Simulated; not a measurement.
A set of 12 reactions (hydrogen abstraction), with CCSD(T)/CBS values in kJ/mol:

```json
{"reaction": "`C[O][GaH][O]C` + `F[C](F)F`• → `C[O][Ga][O]C`• + `FC(F)F`", "ΔE": "-110.4"}
{"reaction": "`C[Si](F)(F)F` + `F[C](F)F`• → `[CH2][Si](F)(F)F`• + `FC(F)F`", "ΔE": "-16.6"}
{"reaction": "`C#[C][GaH][CH3]` + `[OH]`• → `C#[C][Ga][CH3]`• + H₂O", "ΔE": "-162.7"}
{"reaction": "GeH₄ + H• → `[GeH3]`• + H₂", "ΔE": "-77.8"}
{"reaction": "`C=C[SiH2]O` + `[SiH3]`• → `C=C[SiH2][O]`• + SiH₄", "ΔE": "122.2"}
{"reaction": "`C#[C][GaH][CH3]` + `[SiH3]`• → `C#[C][Ga][CH3]`• + SiH₄", "ΔE": "-40.0"}
{"reaction": "`[OH][GeH]([F])[F]` + Cl• → `[OH][Ge]([F])[F]`• + HCl", "ΔE": "-53.9"}
{"reaction": "`[OH][GeH]([F])[F]` + `[CH3]`• → `[OH][Ge]([F])[F]`• + CH₄", "ΔE": "-75.6"}
{"reaction": "`[SiH3][O][SnH3]` + F• → `[SiH3][O][SnH2]`• + H–F", "ΔE": "-258.4"}
{"reaction": "GeH₄ + Cl• → `[GeH3]`• + HCl", "ΔE": "-67.7"}
{"reaction": "`C[O][InH][O]C` + Cl• → `C[O][In][O]C`• + HCl", "ΔE": "-139.5"}
{"reaction": "`C[SiH2]C#N` + H• → `C[SiH]C#N`• + H₂", "ΔE": "-49.8"}
```

Calculated with an electronic-structure code (gas phase, PBE0-D4/def2-TZVP geometries, no zero-point term in ΔE). CCSD(T)/CBS is the MP2 limit (def2-TZVPP, def2-QZVPP) plus CCSD(T) − MP2 in def2-TZVPP, frozen cores. This one scheme is used for every species, atoms too. Functionals use def2-TZVPP. HSE06 is defined as in plane-wave codes. Open shells (•) are unrestricted, without spin–orbit coupling. Spin–orbit coupling would lower the free atoms: a little for Cl, F. def2 core potentials past Kr. Bonds to Ga, Ge, In, Sn are less sure, by a few kJ/mol each and by 10 to 20 or more in all where they break to atoms, as the def2 sets lack core-valence functions. Scalar relativity is left out up to krypton. One conformer a species, not always the lowest.

Q: Give the mean, mean absolute and largest difference (level minus CCSD(T)/CBS, kJ/mol) for: PBE-D4, B97M-V, PBE0-D4, HSE06-D4, CAM-B3LYP-D4, PBE-QIDH, PBE, BLYP, r2SCAN, CAM-B3LYP, HF/def2-TZVPP, SCS-MP2/def2-TZVPP, MP2/CBS(def2), CCSD/CBS(def2). (An estimate is asked.)

A: Computed: 
```
             level   mean  mean absolute  largest
            PBE-D4  -15.5           18.7    -40.9
            B97M-V   -1.9           10.9    -23.9
           PBE0-D4   -5.0            8.0    -19.9
          HSE06-D4   -5.6            8.4    -20.7
      CAM-B3LYP-D4   -1.9            5.8    -13.6
          PBE-QIDH    1.0            4.5     11.4
               PBE  -16.2           19.3    -41.4
              BLYP  -17.6           19.9    -35.7
            r2SCAN   -8.6           10.9    -26.5
         CAM-B3LYP   -2.6            5.8    -14.7
     HF/def2-TZVPP   25.8           39.5    108.1
SCS-MP2/def2-TZVPP    2.9            5.6     19.1
     MP2/CBS(def2)   -2.5           14.3     32.8
    CCSD/CBS(def2)    2.6            4.1      7.1
```

The largest T1 diagnostic in the set is 0.022, for `C[SiH]C#N`• (customary mark 0.045).

CCSD(T)/CBS is a level of theory with its own doubt, and the functionals carry their triple-zeta basis error, so these figures describe this set and don't rank the functionals.

Wall-clock times of runs on species here (2 to 12 atoms): PBE-D4/def2-TZVPP single point (29 runs), 0.1 to 10 s each on 2 to 4 threads, plus one NVIDIA H100 GPU for one of the runs; CAM-B3LYP-D4/def2-TZVPP single point (29 runs), 0.1 to 17 s each on 2 to 4 threads, plus one NVIDIA H100 GPU for one of the runs; B3LYP-D4/def2-TZVPP single point (29 runs), 0.1 to 12 s each on 2 to 4 threads, plus one NVIDIA H100 GPU for one of the runs; CCSD(T)/def2-TZVPP single point (29 runs), 0.1 s to 6.9 min each on 2 to 4 threads, plus one NVIDIA H100 GPU for 6 of the runs; PBE0-D4/def2-TZVP relaxation (29 runs), 0.15 s to 2.6 min each on 2 to 4 threads, plus one NVIDIA H100 GPU for 2 of the runs; PBE0-D4/def2-TZVP vibrational analysis (29 runs), 0.15 s to 4.9 min each on 2 to 4 threads, plus one NVIDIA H100 GPU for 2 of the runs. They ran on various AMD EPYC, Arm Neoverse and Intel Xeon processors (where recorded). Some hosts and some GPUs were shared, and the program was a development build.
